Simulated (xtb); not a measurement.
Cl4Fe, charge -2, run as a singlet (not the ground state: this tetrahedral iron(II) ion is a high-spin quintet), geometry from GFN2-xTB of the parent state (such geometries of metal compounds can be far from the true shape) (a state made from the parent by changing its charge).

xtb was given this input:
```
$ xtb mol.xyz --gfn 0 --chrg -2 --uhf 0 --json

# file mol.xyz
5

Fe    -0.00000000    -0.00000000    -0.00000000
Cl     1.71855113    -0.56358205    -1.20848796
Cl     0.65566275     0.46239914     2.02182572
Cl    -0.95592471     1.74942799    -0.87016982
Cl    -1.41828916    -1.64824508     0.05683206
```

Question: What HOMO-LUMO gap does GFN0-xTB (xtb) give?

Answer: 0.00 eV (in this run two electrons are spread evenly over three degenerate orbitals, so the zero belongs to this forced low-spin filling, not to the quintet ground state)

Question: Estimate the total energy that GFN0-xTB returns for this input.

Answer: -45.866876 Ry

Question: Predict the partial charges in atom order from GFN0-xTB.

Answer: Fe1 0.78, Cl2 -0.69, Cl3 -0.69, Cl4 -0.69, Cl5 -0.69
